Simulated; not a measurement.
Reactions of `BrB1C[SiH2]1`.

Computed with an electronic-structure code on PBE0-D4/def2-TZVP structures; ΔE is electronic, products minus reactants. CCSD(T)/CBS adds triple-zeta CCSD(T) − MP2 to the extrapolated MP2 energy (def2 sets, frozen cores). This one scheme is used for every species. Double bonds are as drawn, so ΔE can hold a change between cis and trans. def2 core potentials past Kr. For Br, I outer-core shells are correlated without core-valence functions, which leaves a few kJ/mol of doubt a bond. Scalar relativity is left out up to krypton. One conformer a species, not always the lowest.

(1) Order these by ΔE at CCSD(T)/CBS, lowest first. (An estimate is asked.)
A. `BrB1C[SiH2]1` + `O[SiH](F)[SiH2]I` → `IB1C[SiH2]1` + `O[SiH](F)[SiH2]Br`
B. `BrB1C[SiH2]1` + `C[SiH3]` → `[SiH3]B1C[SiH2]1` + `CBr`
C. `BrB1C[SiH2]1` + CH₄ → `CB1C[SiH2]1` + HBr
D. `BrB1C[SiH2]1` + PH₃ → `PB1C[SiH2]1` + HBr
E. `BrB1C[SiH2]1` + `C/N=C\[SiH3]` → `C/N=C\B1C[SiH2]1` + `[SiH3]Br`
F. `BrB1C[SiH2]1` → `Br[SiH]1BC1`
G. `BrB1C[SiH2]1` + CH₃OH → `COB1C[SiH2]1` + HBr

Largest T1 diagnostic: 0.017, for `PB1C[SiH2]1`.

## Answers

(1) G (-12.0 kcal/mol), E (-7.6 kcal/mol), F (-5.1 kcal/mol), A (+1.1 kcal/mol), D (+11.8 kcal/mol), C (+19.4 kcal/mol), B (+31.8 kcal/mol).

Wall times of runs on species here (2 to 14 atoms): PBE0-D4/def2-TZVP relaxation (18 runs), 0.85 s to 2.3 min each; PBE0-D4/def2-TZVP vibrational analysis (16 runs), 1.7 s to 6.1 min each. They ran on 2 to 4 threads of various AMD EPYC, Arm Neoverse and Intel Xeon processors (where recorded). Some hosts were shared with other jobs. The program was a development build.
